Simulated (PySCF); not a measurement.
Members of one family of related compounds. Level of theory: TDDFT PBE0/def2-SVPD, vertical, gas phase, core orbitals frozen in the response (PySCF 2.14.0, density-fitted response routines). Geometries: GFN2-xTB; one conformer of each isolated species. Triplets are in the Tamm–Dancoff approximation.

**Question.** Rank by computed S1–T1 gap, highest first.
A. `C=Cc1n[nH]nc1[SiH3]`
B. `n1c([SiH3])c(C#C)n[nH]1`
C. `[SiH3]c1c(C(C)=O)n[nH]n1`
D. `C#CCn1ncc([SiH3])n1`

**Answer.** A (1.97 eV), B (1.64 eV), D (1.34 eV), C (0.52 eV).

```json
{"SMILES": "C=Cc1n[nH]nc1[SiH3]", "S1−T1 (eV)": "1.97", "S1 (eV)": "5.35", "T1 (eV)": "3.38", "S1 mainly": "H→L (92%)", "T1 mainly": "H→L (90%)", "f(S1)": "0.263"}
{"SMILES": "C#Cc1n[nH]nc1[SiH3]", "S1−T1 (eV)": "1.64", "S1 (eV)": "5.70", "T1 (eV)": "4.06", "S1 mainly": "H→L (86%)", "T1 mainly": "H→L (87%)", "f(S1)": "0.187"}
{"SMILES": "C#CCn1ncc([SiH3])n1", "S1−T1 (eV)": "1.34", "S1 (eV)": "6.21", "T1 (eV)": "4.87", "S1 mainly": "H-3→L (58%)", "T1 mainly": "H→L (81%)", "f(S1)": "0.004"}
{"SMILES": "CC(=O)c1n[nH]nc1[SiH3]", "S1−T1 (eV)": "0.52", "S1 (eV)": "4.04", "T1 (eV)": "3.51", "S1 mainly": "H→L (95%)", "T1 mainly": "H→L (92%)", "f(S1)": "0.000"}
```

H and L stand for HOMO and LUMO. For `C#CCn1ncc([SiH3])n1` the leading configurations of S1 and T1 differ. Singlets come from full response and triplets from the Tamm–Dancoff approximation.

Cost: 4 timed runs behind this (TDDFT PBE0/def2-SVPD; inputs of 13 to 16 atoms) took 40 s to 2.6 min of wall time each, on one thread of Arm Neoverse V1 (where recorded). Some hosts were shared with other jobs.
